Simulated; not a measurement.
`CCB(Cl)Br` and `ClB(Cl)Br` differ in one atom or group.

PBE0-D4/def2-TZVP geometries, multiplicity 1. Each molecule was computed in one conformer, which needn't be the lowest.

Scalar relativity is left out up to krypton. Spin–orbit coupling is left out; it splits and shifts lone-pair levels of the heavy atoms by tenths of an eV.

```csv
property,`CCB(Cl)Br`
size of the dipole moment (PBE/def2-TZVPP) / D,1.44
"ideal-gas entropy at 298 K and 1 bar (rigid rotor, harmonic PBE0-D4/def2-TZVP) / J/(mol·K)",357
HOMO–LUMO gap (PBE0/def2-TZVPP) / eV,6.99
HOMO energy (B3LYP/def2-TZVPP) / eV,-8.06
HOMO–LUMO gap (PBE/def2-TZVPP) / eV,4.76
size of the dipole moment (B3LYP/def2-TZVPP) / D,1.49
```

(1) What does the change do to each property? (Best estimate.)

## Answers

(1) Computed: 
```
                                                                                  property  `ClB(Cl)Br`  shift
                                            size of the dipole moment (PBE/def2-TZVPP) / D         0.03  -1.41
ideal-gas entropy at 298 K and 1 bar (rigid rotor, harmonic PBE0-D4/def2-TZVP) / J/(mol·K)          310    -47
                                                      HOMO–LUMO gap (PBE0/def2-TZVPP) / eV         6.83  -0.16
                                                       HOMO energy (B3LYP/def2-TZVPP) / eV        -8.37  -0.31
                                                       HOMO–LUMO gap (PBE/def2-TZVPP) / eV         4.59  -0.17
                                          size of the dipole moment (B3LYP/def2-TZVPP) / D         0.05  -1.44
```

With PBE0 the HOMO falls by 0.33 eV and the LUMO falls by 0.49 eV, so the gap narrows by about 0.16 eV. PBE moves the HOMO by -0.28 eV and ωB97M-V by -0.31 eV. The zero-point energy changes by -168.5 kJ/mol with -18 modes. Modes under 60 cm⁻¹, often nearly free rotors, make the harmonic entropy too high.

B3LYP here is the variant with VWN-RPA as its local correlation; programs differ in this.

Positive LUMOs are unbound, so they and the gaps depend on the basis.

Wall-clock times of runs on species here (4 to 10 atoms): PBE0-D4/def2-TZVPP single point (2 runs), 3.2 to 4 s each; B97M-V/def2-TZVPP single point (2 runs), 10 to 11 s each; wB97M-V/def2-TZVPP single point (2 runs), 9.5 to 13 s each; PBE0-D4/def2-TZVP relaxation (2 runs), 20 to 33 s each; PBE0-D4/def2-TZVP vibrational analysis (2 runs), 44 s to 2.9 min each. They ran on 2 to 4 threads of AMD EPYC 7R13 (where recorded). Some hosts were shared, and the program was a development build.
